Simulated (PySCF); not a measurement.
ethylene glycol cation (C2H6O2), SMILES OCCO (connectivity only; charge and spin as stated), charge +1, multiplicity 2. Atoms are numbered in the order given.

```xyz
10

O      1.2196    -0.3135     0.4727
C      0.6502     0.6686    -0.3290
C     -0.8330     0.3462    -0.4236
O     -1.2121    -0.7602     0.2878
H      2.1890    -0.2042     0.5875
H      0.8067     1.7020     0.0876
H      1.1208     0.7152    -1.3490
H     -1.4973     1.2116    -0.1221
H     -1.1855     0.2215    -1.4935
H     -0.3968    -1.1457     0.7219
```
Charge +1, spin multiplicity 2.

The structure is a stationary point at PBE-D3(BJ)/def2-SVP. A frequency run showed that this geometry is not a minimum. The multiplicity is an assumed one; other spin states were not compared. Other conformers were not sampled.

Level of theory: PySCF with SMD-PBE0/def2-SVP.

Solvation free energies are E(SMD) − E(gas) at the gas-phase geometry, for 1 M in both phases.

```tsv
solvent	ΔG(solv) (kcal/mol)	its non-electrostatic (CDS) part
water	-69.9	2.8
chloroform	?	?
diethylether	-51.9	-2.2
```

What belongs in the gaps? (The exact figures need the calculation; the answer reports its results.)


- chloroform, ΔG(solv) (kcal/mol): -55.0
- chloroform, its non-electrostatic (CDS) part: -0.7
